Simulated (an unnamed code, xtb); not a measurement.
One start, two levels: SnBr3 (intended: SMILES [Br][Sn]([Br])[Br]), every atom displaced at random, sigma 0.20 A.

```xyz
4

Sn    -0.2621     0.3211     0.2212
Br     1.5298    -1.9233     0.5954
Br    -2.1579    -0.8284    -0.3278
Br     0.8902     2.4306    -0.4887
```
Charge 0, spin multiplicity 2.

With GFN2-xTB (xtb 6.7.1) the first stationary point (minimum) lies 24.4 kcal/mol below the start; the intended bonds are there; point group C3v.

### Question
What does PBE0/def2-TZVP with def2 ECPs, unrestricted as run in the unnamed code give from the same start?

### Answer
The same connectivity: the first stationary point (minimum) lies 26.5 kcal/mol below the start; the intended bonds are there; point group C3v.
Distances (Å): Sn1–Br2 2.493, Sn1–Br3 2.492, Sn1–Br4 2.493; angles (°): Br2–Sn1–Br3 108.6, Br2–Sn1–Br4 108.5, Br3–Sn1–Br4 108.6. Spin–orbit coupling is left out, which matters for heavy atoms.
GFN2-xTB: This xTB method has no spin polarisation; the multiplicity only sets the occupations.
PBE0: <S²> = 0.75. Bonds are judged by distance (1.2 times the sum of covalent radii, 1.32 for bridging hydrogen, 1.5 where pieces are held stiffly; atoms across a flat four-ring of two O, N, S or halogen bridges, and doubly bridged s-block atoms, are not joined).
